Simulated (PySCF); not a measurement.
Al(Me)(vinyl)(NH2) (C3H8AlN), SMILES C=[CH][Al]([CH3])[NH2].

The structure is a stationary point at PBE-D3(BJ)/def2-SVP. The structure was generated by enumeration; whether it is a known compound was not checked. The values are those of a single conformer.

These are PySCF with PBE-D3(BJ)/def2-SVP values and carry that method's errors.

Frequencies are harmonic and unscaled.

A small imaginary wavenumber (i) marks a very flat motion, where grid noise or a shallow saddle decides the sign.

| mode | ν (cm⁻¹) | IR (km/mol) | moving atoms (share of kinetic energy) |
|---|---|---|---|
| 1 | 20i | 0.0 | C 52 %, H 44 % |
| 2 | 61 | 0.1 | H 97 % |
| 3 | 114 | 0.9 | C 39 %, H 29 %, N 19 %, Al 13 % |
| 4 | 170 | 1.4 | H 35 %, C 30 %, N 26 %, Al 8 % |
| 5 | 180 | 3.1 | Al 49 %, H 34 %, N 10 % |
| 6 | 285 | 7.2 | C 57 %, H 28 %, Al 14 % |
| 7 | 365 | 2.6 | H 100 % |
| 8 | 399 | 169.7 | H 79 %, N 19 % |
| 9 | 433 | 5.7 | H 65 %, C 30 % |
| 10 | 528 | 2.8 | C 59 %, H 27 %, N 11 % |
| 11 | 593 | 14.5 | H 67 %, N 17 %, C 15 % |
| 12 | 623 | 14.6 | H 46 %, C 32 %, Al 17 % |
| 13 | 635 | 38.3 | H 73 %, C 19 % |
| 14 | 721 | 194.4 | H 42 %, Al 32 %, C 18 % |
| 15 | 816 | 103.4 | Al 44 %, N 39 %, H 14 % |
| 16 | 943 | 27.4 | H 72 %, C 28 % |
| 17 | 965 | 13.6 | H 86 %, C 12 % |
| 18 | 1028 | 8.9 | H 93 % |
| 19 | 1166 | 23.8 | H 79 %, C 20 % |
| 20 | 1228 | 0.9 | H 72 %, C 27 % |
| 21 | 1375 | 10.8 | H 82 %, C 18 % |
| 22 | 1378 | 2.1 | H 95 % |
| 23 | 1380 | 0.6 | H 96 % |
| 24 | 1480 | 49.9 | H 89 %, N 10 % |
| 25 | 1602 | 21.9 | C 84 %, H 16 % |
| 26 | 2962 | 4.0 | H 97 % |
| 27 | 3018 | 33.1 | H 95 % |
| 28 | 3033 | 11.1 | H 92 % |
| 29 | 3049 | 5.6 | H 91 %, C 9 % |
| 30 | 3067 | 8.9 | H 91 %, C 9 % |
| 31 | 3103 | 23.8 | H 89 %, C 11 % |
| 32 | 3500 | 16.0 | H 96 % |
| 33 | 3588 | 13.4 | H 92 %, N 8 % |
